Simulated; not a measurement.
C2H8FNSi, SMILES `C[SiH2]NCF`, relaxed with RKS PBE-D4/def2-SVP in the Gaussian-basis code of the program from a rough embedded geometry. The force threshold is 0.03 eV/Å; the program also tests the step.

The species carries charge 0 and has multiplicity 1.

Start:

```xyz
13

C    -1.416   -0.559   -0.964
Si    0.081   -1.120   -0.092
N     1.095    0.187    0.170
C     0.935    1.277    1.022
F     1.864    2.198    0.861
H    -2.019    0.119   -0.364
H    -1.226   -0.161   -1.938
H    -2.091   -1.478   -1.123
H    -0.232   -1.694    1.193
H     0.815   -2.106   -0.935
H     1.420    0.586   -0.753
H    -0.070    1.791    0.806
H     0.845    0.959    2.117
```

```tsv
step	energy (eV)	largest force (eV/Å)	largest move (Å)
1	-14270.0847	3.993	0.000
2	-14270.5320	1.684	0.150
3	-14270.6593	0.377	0.195
4	-14270.7029	0.422	0.200
5	-14270.7332	0.563	0.200
6	-14270.7810	0.176	0.200
7	-14270.8100	0.210	0.200
8	-14270.8138	0.606	0.196
9	-14270.8468	0.217	0.111
10	-14270.8581	0.138	0.097
11	-14270.8597	0.076	0.058
13	-14270.8665	0.066	0.028
15	-14270.8679	0.039	0.047
17 (rejected)	-14270.8508	0.553	0.082
19	-14270.8709	0.094	0.098
21	-14270.8713	0.118	0.065
23	-14270.8786	0.228	0.110
25	-14270.8851	0.265	0.061
27	-14270.8933	0.419	0.127
29	-14270.9048	0.059	0.130
31 (rejected)	-14270.9060	0.320	0.197
33	-14270.9115	0.069	0.098
35	-14270.9125	0.045	0.025
37	-14270.9131	0.019	0.037
```

End:

```xyz
13

C    -1.525   -0.724   -0.458
Si    0.317   -1.095   -0.382
N     1.181    0.437   -0.162
C     0.659    1.486    0.630
F     0.557    1.162    2.002
H    -1.884   -0.322    0.511
H    -1.759    0.010   -1.255
H    -2.092   -1.654   -0.669
H     0.583   -2.101    0.712
H     0.822   -1.702   -1.665
H     2.202    0.369   -0.118
H     1.307    2.387    0.560
H    -0.368    1.748    0.295
```

Hardware: 4 threads of an Arm Neoverse V1 on a shared host. Wall time 51 s, peak host memory 0.16 GiB.
